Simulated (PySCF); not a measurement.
Theoretical values (PySCF 2.14): GFN2-xTB structure, NMR shieldings at PBE0/pcSseg-1/GIAO. Averaged over atoms made equivalent by symmetry, fast rotation or ring inversion, non-relativistic Hamiltonian, isolated molecule, one computed conformer.

References, each an isolated molecule treated in the same way: TMS for 1H (σref 31.72), 13C (σref 186.93). Acid and N–H amide carbonyl carbons lie up to 10 ppm further downfield in solution (hydrogen bonding). Shifts are as computed. Against solution values, carbons near 30 ppm lie about +3 ppm off and those near 130 ppm about +5 ppm. Of 1211 compounds with measured shifts, 218 miss one by over three times the rms of a fit or turn the order of signals round; such compounds aren't used in these exercises. OH and NH positions are gas-phase values without hydrogen bonding to other molecules.

(1) Order these molecules by the shift of their most shielded carbon-bound hydrogen, lowest δ first.
A. C[C@@H]1C(=O)C[C@H]2[SiH2]O[SiH2][C@@H]12
B. O=C(F)[C@@H]1C[C@@H]1c1ccccc1
C. C=Cc1c(C)cccc1C(=O)F
D. C=N[C@@H]1C=CC(C#N)=C1
E. O=Cc1ccccp1

(2) Order these molecules by the shift of their most deshielded carbon, lowest δ first.
A. O=C(F)[C@@H]1C[C@@H]1c1ccccc1
B. C#CC#CC(=O)NC=C
C. O=Cc1ccccp1
D. C[C@@H]1C(=O)C[C@H]2[SiH2]O[SiH2][C@@H]12
E. C=N[C@@H]1C=CC(C#N)=C1

(3) How many 13C and 1H signals does each give (equivalence by symmetry and fast rotation, but not about amide C–N or C=N bonds)? `O=C(F)[C@@H]1C[C@@H]1c1ccccc1`, `C#CC#CC(=O)NC=C`, `C=N[C@@H]1C=CC(C#N)=C1`, `C=Cc1c(C)cccc1C(=O)F`, `O=Cc1ccccp1`, `C[C@@H]1C(=O)C[C@H]2[SiH2]O[SiH2][C@@H]12`

Answers

(1) A (1.20 ppm, hydrogen on a methyl carbon), B (1.61 ppm, hydrogen on a three-membered-ring carbon), C (2.45 ppm, hydrogen on a methyl carbon on an aromatic ring), D (5.76 ppm, hydrogen on an allylic sp3 CH bonded to N), E (8.05 ppm, hydrogen on an aromatic CH).

(2) B (150.3 ppm, amide carbonyl carbon), E (160.9 ppm, alkene CH), A (170.1 ppm, carbonyl carbon), C (196.5 ppm, aldehyde carbonyl carbon), D (225.8 ppm, ketone carbonyl carbon).

(3) O=C(F)[C@@H]1C[C@@H]1c1ccccc1: 8 C, 7 H; C#CC#CC(=O)NC=C: 7 C, 5 H; C=N[C@@H]1C=CC(C#N)=C1: 7 C, 6 H; C=Cc1c(C)cccc1C(=O)F: 10 C, 7 H; O=Cc1ccccp1: 6 C, 5 H; C[C@@H]1C(=O)C[C@H]2[SiH2]O[SiH2][C@@H]12: 6 C, 10 H.

Timing: 6 timed runs behind this (PBE0/pcSseg-1 NMR shielding; inputs of 13 to 22 atoms) took 22 s to 3.3 min of wall time each (median 56 s), on one thread of various Arm Neoverse and Intel Xeon processors (where recorded). Some hosts were shared with other jobs, which can slow a run.
